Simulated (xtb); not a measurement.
C$_{4}$H$_{10}$As (SMILES CC(C)(C)[AsH]), doublet, at a GFN2-xTB geometry. Base run: GFN2-xTB (xtb 6.7.1).

Input for xtb:
```
$ xtb mol.xyz --gfn 2 --uhf 1 --json

# file mol.xyz
15

C     -0.65911619     1.09436403     1.46604525
C     -0.60916152    -0.09829402     0.51516380
C     -0.38792113    -1.37923427     1.31475682
C     -1.92537686    -0.19577019    -0.25048770
As     0.88882619     0.14725814    -0.81441919
H     -1.47490778     0.98134445     2.18134341
H     -0.81725212     2.02143534     0.91361389
H      0.27335126     1.18144945     2.02371469
H     -0.34948175    -2.24514678     0.65266427
H     -1.19935885    -1.53196591     2.02762614
H      0.54863950    -1.32948309     1.87014285
H     -1.90795456    -1.04277883    -0.93747161
H     -2.10028033     0.71144447    -0.83018107
H     -2.76390177    -0.32954047     0.43357062
H      1.94933619     0.19732951     0.26794118
```

Each row names what was changed in the base input (with any setting that the change needs).

```
change         ΔE vs base (kJ/mol)  dipole (D)  G_solv (kcal/mol)  SCF cycles
-------------  -------------------  ----------  -----------------  ----------
base                          0.00        1.25                  -          12
alpb = dmf                  -22.45        1.25              -5.38          12
etemp = 5000                 -9.16        1.53                  -          12
etemp = 10000                -78.3        2.47                  -          12
alpb = ether                -21.11        1.24              -5.06          12
etemp = 1000                  0.00        1.25                  -          12
acc = 1000                    0.05        1.24                  -           5
```

ALPB and GBSA are two models with their own fitted parameters for each solvent, which aren't always the measured dielectric constant.
